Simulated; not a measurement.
Reactions of `[O]=[W](=[O])([F])[F]`.

Isolated molecules relaxed with PBE0-D4/def2-TZVP; ΔE leaves out vibrations. CBS: MP2 limit from def2 TZ/QZ plus the TZ coupled-cluster correction, frozen cores. This one scheme is used for every species. Functionals use def2-TZVPP. B3LYP here is the variant with VWN-RPA as its local correlation; programs differ in this. Elements past krypton have def2 core potentials. For Ga, W outer-core shells are correlated without core-valence functions, which leaves a few kJ/mol of doubt a bond. Scalar relativity is left out up to krypton. Each species was taken in one conformer, which may not be the lowest.

```csv
reaction,B3LYP-D4 (eV),r2SCAN-D4 (eV),MP2/CBS(def2) (eV)
`[O]=[W](=[O])([F])[F]` + `CNC` → `C[N](C)[W](=[O])(=[O])[F]` + H–F,0.21,0.29,-0.02
`[O]=[W](=[O])([F])[F]` + HCl → `[O]=[W](=[O])([F])[Cl]` + H–F,0.03,0.04,-0.25
`[O]=[W](=[O])([F])[F]` + CH₃OH → `C[O][W](=[O])(=[O])[F]` + H–F,0.03,0.10,-0.06
`[O]=[W](=[O])([F])[F]` + CH₄ → `[CH3][W](=[O])(=[O])[F]` + H–F,1.39,1.46,1.21
`[O]=[W](=[O])([F])[F]` + NH₃ → `[NH2][W](=[O])(=[O])[F]` + H–F,0.42,0.49,0.31
`[O]=[W](=[O])([F])[F]` + H₂O → `[O]=[W](=[O])([OH])[F]` + H–F,0.20,0.23,0.14
`[O]=[W](=[O])([F])[F]` + `C[N](C)[Ga]([NH2])[NH2]` → `C[N](C)[W](=[O])(=[O])[F]` + `[NH2][Ga]([NH2])[F]`,-0.48,-0.44,-0.55
```

(1) Give the CCSD(T)/CBS values in the same order. (Best estimate.)

Largest T1 diagnostic: 0.023, for `[CH3][W](=[O])(=[O])[F]`.

Results:

(1) The program gave: 0.06, -0.10, -0.03, 1.20, 0.32, 0.15, -0.51 eV.

Wall times of runs on species here (2 to 16 atoms): PBE0-D4/def2-TZVPP single point (16 runs), 0.15 to 24 s each on 2 to 4 threads, plus one NVIDIA H100 GPU for 2 of the runs; PBE0-D4/def2-TZVP vibrational analysis (16 runs), 0.8 s to 4.1 min each on 2 to 4 threads, plus one NVIDIA H100 GPU for 2 of the runs. They ran on various AMD EPYC, Arm Neoverse and Intel Xeon processors (where recorded). Some hosts and some GPUs were shared, and the program was a development build.
